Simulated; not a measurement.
U, configuration [Rn] 5f3 6d1 7s2. Method: scalar-relativistic Kohn-Sham, PBEsol, spin-polarised, spherical densities, finite nucleus; open shells are filled with parallel spins first (spin-orbit coupling, left out, can overturn this in heavy ions); Fermi nuclear charge, rms radius 5.8571 fm; computed with a radial shooting solver on a logarithmic mesh with Libxc functionals.

Local quantities along the radius. ELF = 1/(1 + alpha^2) is the electron localisation function; alpha = (tau - tau_W)/tau_unif compares the Pauli kinetic energy density with that of the uniform gas (summed over spins); r v_xc is r times the local exchange-correlation potential of spin up (hartree bohr). tau is taken from the large components.

r (bohr)     ELF    alpha    r v_xc
0.0007524  1.000  0.01887   -0.1279
0.000883   1.000  0.02001   -0.1382
0.001036   1.000  0.02140   -0.1502
0.001216   0.999  0.02311   -0.1642
0.001427   0.999  0.02524   -0.1802
0.001675   0.999  0.02792   -0.1983
0.001981   0.999  0.03153   -0.2195
0.002325   0.999  0.03601   -0.2419
0.002728   0.998  0.04192   -0.2662
0.003201   0.998  0.04987   -0.2923
0.003757   0.996  0.06082   -0.3197
0.004409   0.994  0.07628   -0.3482
0.005173   0.990  0.09872   -0.3770
0.006071   0.983   0.1322   -0.4052
0.007124   0.967   0.1837   -0.4320
0.008361   0.934   0.2648   -0.4561
0.009811   0.866   0.3933   -0.4766
0.01151    0.740   0.5924   -0.4933
0.01351    0.567   0.8742   -0.5070
0.01586    0.413    1.192   -0.5207
0.01861    0.339    1.396   -0.5420
0.02184    0.358    1.338   -0.5824
0.02583    0.469    1.064   -0.6497
0.03031    0.612   0.7968   -0.7258
0.03557    0.714   0.6322   -0.7979
0.04174    0.744   0.5869   -0.8540
0.04899    0.689   0.6726   -0.8868
0.05749    0.542   0.9196   -0.8967
0.06746    0.387    1.258   -0.9009
0.07917    0.359    1.337   -0.9413
0.0929     0.482    1.037    -1.043
0.109      0.645   0.7425    -1.155
0.1279     0.706   0.6453    -1.223
0.1501     0.617   0.7884    -1.223
0.1762     0.397    1.233    -1.172
0.2068     0.308    1.500    -1.173
0.2426     0.469    1.064    -1.310
0.2847     0.669   0.7038    -1.446
0.3368     0.712   0.6358    -1.498
0.3953     0.595   0.8259    -1.425
0.4638     0.377    1.286    -1.292
0.5443     0.324    1.445    -1.237
0.6388     0.510   0.9808    -1.311
0.7496     0.646   0.7409    -1.363
0.8797     0.588   0.8374    -1.339
1.032      0.439    1.130    -1.268
1.211      0.379    1.280    -1.219
1.422      0.464    1.075    -1.210
1.668      0.566   0.8759    -1.192
1.958      0.546   0.9110    -1.134
2.297      0.402    1.220    -1.039
2.696      0.256    1.705   -0.9383
3.164      0.224    1.861   -0.8739
3.713      0.317    1.469   -0.8422
4.392      0.479    1.044   -0.8001
5.154      0.549   0.9066   -0.7143
6.048      0.473    1.056   -0.5671
7.098      0.273    1.632   -0.4458
8.329      0.087    3.247   -0.3695
9.775      0.014    8.297   -0.2769
11.47      0.001    27.58   -0.1746
13.46      0.000    120.0  -0.09512

On this mesh the ELF has minima near r = 0.019, 0.079, 0.21, 0.54, 1.2, 3.2 bohr, which separate the shells, and maxima near 0.042 (0.74), 0.13 (0.71), 0.34 (0.71), 0.75 (0.65), 1.7 (0.57), 5.2 (0.55).

Cost: the run behind this took 0.34 s on one thread (processor not recorded).
